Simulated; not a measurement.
A nudged elastic band was laid between two geometries of Cl2FGeH (5 atoms, charge 0, multiplicity 1).

Computed with RKS BLYP-D4/def2-mTZVP.

```json
{"movable images": "9", "climbing image": "yes", "spring": "5.0 eV/Å²", "optimiser": "quadratic models (default)", "start path": "through a guess of the saddle point", "force threshold": "0.05 eV/Å", "iteration limit": "60", "end points": "relaxed"}
```

First end point:

```xyz
5
Properties=species:S:1:pos:R:3
Ge 0.182 0.000 0.228
H 0.184 0.000 1.766
F 1.845 0.000 -0.345
Cl -0.764 1.776 -0.582
Cl -0.764 -1.776 -0.582
```

Last end point:

```xyz
5
Properties=species:S:1:pos:R:3
Ge -1.085 0.002 0.265
H 1.924 -0.005 1.696
F 1.583 0.003 0.815
Cl -0.867 1.740 -1.149
Cl -0.870 -1.740 -1.143
```

Q: Which bonds break or form, and what moves?

A: Bonds broken: Ge1–H2, Ge1–F3. Bonds formed: H2–F3. Cl2FGeH becomes Cl2Ge + FH.

Q: What energy profile does the band end with?

A: The forces met the threshold. The highest image is number 4 of 0 to 10, 47.0 kcal/mol above the first end and 33.4 kcal/mol above the last; the last end lies 13.6 kcal/mol above the first. A vibrational analysis at the climbing image gives one clearly imaginary mode, 1184i cm⁻¹: a first-order saddle point. The orbitals stay closed-shell, which can raise the energy where a bond breaks towards radicals; this wasn't checked here.

| image | path coordinate (Å) | energy (kcal/mol) | Ge1–H2 (Å) | Ge1–F3 (Å) | H2–F3 (Å) |
| --- | --- | --- | --- | --- | --- |
| 0 | 0.00 | 0.0 | 1.54 | 1.76 | 2.69 |
| 1 | 0.32 | 3.2 | 1.54 | 1.76 | 2.42 |
| 2 | 0.64 | 15.1 | 1.54 | 1.78 | 2.08 |
| 3 | 0.95 | 34.9 | 1.56 | 1.88 | 1.73 |
| 4 | 1.27 | 47.0 | 1.65 | 2.04 | 1.40 |
| 5 | 1.53 | 37.1 | 1.80 | 2.16 | 1.12 |
| 6 | 1.79 | 23.1 | 2.07 | 2.37 | 0.97 |
| 7 | 2.05 | 17.9 | 2.40 | 2.53 | 0.95 |
| 8 | 2.31 | 15.3 | 2.72 | 2.59 | 0.94 |
| 9 | 2.57 | 14.0 | 3.03 | 2.63 | 0.95 |
| 10 | 2.83 | 13.6 | 3.33 | 2.72 | 0.95 |

Q: What is the geometry of the highest image?

A: 
```xyz
5
Properties=species:S:1:pos:R:3:forces:R:3
Ge -0.277 0.000 0.363 -0.01 0.00 -0.01
H 0.979 0.000 1.435 -0.02 0.00 -0.01
F 1.760 0.000 0.278 0.03 0.00 0.00
Cl -0.889 1.760 -0.796 0.00 -0.01 0.01
Cl -0.889 -1.760 -0.796 0.00 0.01 0.01
```

Q: What are the harmonic wavenumbers there?

A: 1184i, 120, 129, 157, 374, 392, 457, 543, 1705 cm⁻¹.

Run time: 58 s on 4 threads of Arm Neoverse V2 (shared host), peak memory 0.15 GiB.
